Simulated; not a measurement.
The numbers below are computed, except where a source is named.
Species: Es5+. Configuration: [Rn] 5f8. Level of theory: Dirac Kohn-Sham, PBE, spin-unpolarised, spherical densities, finite nucleus; open shells fill j = l - 1/2 first; Fermi nuclear charge, rms radius 5.85 fm (estimated from 0.836 A^(1/3) + 0.57 fm) (a radial shooting solver on a logarithmic mesh with Libxc functionals).

Normalised radial functions P(r) = r R(r) (large component), r in bohr:

r,5d3/2,6p1/2
0.001052,0.0001,0.0189
0.001403,0.0002,0.0243
0.001886,0.0005,0.0317
0.002515,0.0009,0.0413
0.003355,0.0016,0.0542
0.004511,0.0032,0.0718
0.006016,0.0063,0.0942
0.008024,0.0122,0.1220
0.01079,0.0240,0.1549
0.01439,0.0458,0.1862
0.01919,0.0852,0.2057
0.0258,0.1543,0.1944
0.03441,0.2579,0.1298
0.0459,0.3926,0.0006
0.06171,0.5226,-0.1704
0.0823,0.5478,-0.2802
0.1098,0.3508,-0.2071
0.1476,-0.1223,0.0876
0.1968,-0.6335,0.3675
0.2647,-0.7457,0.2778
0.353,-0.1672,-0.2103
0.4708,0.7705,-0.5694
0.633,1.3498,-0.2512
0.8442,1.1782,0.5145
1.126,0.6394,1.0125
1.514,0.2108,0.9046
2.019,0.0418,0.4825
2.693,0.0043,0.1534
3.621,0.0002,0.0245
4.829,0.0000,0.0018

5d3/2: eigenvalue -205.16 eV, 2 radial nodes at r = 0.138, 0.372 bohr, <r> = 0.737 bohr, 90 % of the charge inside 1.07 bohr. 6p1/2: eigenvalue -94.289 eV, 4 radial nodes at r = 0.0460, 0.137, 0.316, 0.700 bohr, <r> = 1.34 bohr, 90 % of the charge inside 1.91 bohr.

The run behind this took 0.18 s of wall time on one thread (processor not recorded).
